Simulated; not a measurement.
Reaction R1 + R2 → P1, each structure at its B3LYP-D3(BJ)/def2-TZVP stationary point, reached from a drawn start (curvature not checked).
P1, C2H4O (SMILES C#C.O) (charge 0, multiplicity 1):
```xyz
7

O      0.60695     0.04707    -1.97299
H      0.30571     0.82095    -2.46061
H      0.32240    -0.71314    -2.49118
H      0.17170     0.00022     0.13544
C     -0.13394    -0.02468     1.16013
C     -0.48334    -0.05276     2.30608
H     -0.78948    -0.07765     3.32313
```
R1, C2H2 (SMILES C#C) (charge 0, multiplicity 1):
```xyz
4

C      0.00000     0.00000     0.59839
C      0.00000     0.00000    -0.59839
H      0.00000     0.00000    -1.66107
H      0.00000     0.00000     1.66107
```
R2: H2O (SMILES O), charge 0, multiplicity 1.

P less R. No zero-point or thermal terms. One arrangement of each flexible species, with no search for the lowest. No counterpoise correction.

Correlated levels freeze the cores.

Programs: an electronic-structure code (Gaussian basis) for Hartree–Fock, density functionals and correlated methods. All values are computed, each at the level named.

Total energies in hartree:

```json
[
 {"structure": "P1", "PBE/def2-TZVPPD": "-153.640035", "r2SCAN/def2-TZVPPD": "-153.736926", "CCSD(T)/aug-cc-pVTZ": "-153.539200"},
 {"structure": "R1", "PBE/def2-TZVPPD": "-77.252193", "r2SCAN/def2-TZVPPD": "-77.307243", "CCSD(T)/aug-cc-pVTZ": "-77.191855"},
 {"structure": "R2", "PBE/def2-TZVPPD": "-76.383563", "r2SCAN/def2-TZVPPD": "-76.425530", "CCSD(T)/aug-cc-pVTZ": "-76.342293"}
]
```

Work out the reaction energy at each level in meV (1 hartree = 27211.38625 meV), and say how far PBE/def2-TZVPPD lies from CCSD(T)/aug-cc-pVTZ.


- PBE/def2-TZVPPD: (-153.640035) − (-77.252193) − (-76.383563) = -0.004279 hartree = -116.4 meV
- r2SCAN/def2-TZVPPD: (-153.736926) − (-77.307243) − (-76.425530) = -0.004153 hartree = -113.0 meV
- CCSD(T)/aug-cc-pVTZ: (-153.539200) − (-77.191855) − (-76.342293) = -0.005052 hartree = -137.5 meV
PBE/def2-TZVPPD less CCSD(T)/aug-cc-pVTZ: 21.1 meV. CCSD(T)/aug-cc-pVTZ is the level counted from, the highest shown, and no exact or measured value.

The program is an electronic-structure code.
